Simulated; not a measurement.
Problem. Species: Mc. Configuration: [Rn] 5f14 6d9.5 7s2 7p3.5 (fractional occupations, a model configuration). Calculated with a radial shooting solver on a logarithmic mesh with Libxc functionals: Dirac Kohn-Sham, BLYP, spin-unpolarised, spherical densities, finite nucleus; open shells fill j = l - 1/2 first; Fermi nuclear charge, rms radius 6.1 fm (estimated from 0.836 A^(1/3) + 0.57 fm).

Spin-orbit splittings of the eigenvalues, e(l+1/2) - e(l-1/2), with zeta = 2 splitting/(2l+1) and mean radii in bohr:

| shell | occ. | splitting (eV) | zeta (eV) | <r> j=l-1/2 | <r> j=l+1/2 |
|---|---|---|---|---|---|
| 2p | 6 | 12650 | 8434 | 0.02927 | 0.04324 |
| 3p | 6 | ? | ? | 0.09356 | 0.1185 |
| 3d | 10 | 505.9 | 202.4 | 0.1008 | 0.1074 |
| 4p | 6 | 883.3 | 588.9 | 0.2133 | 0.2584 |
| 4d | 10 | 138.2 | 55.27 | 0.2494 | 0.2611 |
| 4f | 14 | 41.01 | 11.72 | 0.2401 | 0.2455 |
| 5p | 6 | 258.0 | 172.0 | 0.4352 | 0.5223 |
| 5d | 10 | 35.78 | 14.31 | 0.5488 | 0.5740 |
| 5f | 14 | 7.941 | 2.269 | 0.6501 | 0.6654 |
| 6p | 6 | 57.62 | 38.42 | 0.9140 | 1.135 |
| 6d | 9.5 | 4.993 | 1.997 | 1.414 | 1.515 |
| 7p | 3.5 | 5.194 | 3.463 | 2.503 | 3.671 |

Estimate the 3p splitting.

Solution. 3073 eV (zeta = 2049 eV).

The run behind this took 0.24 s on one thread (processor not recorded).
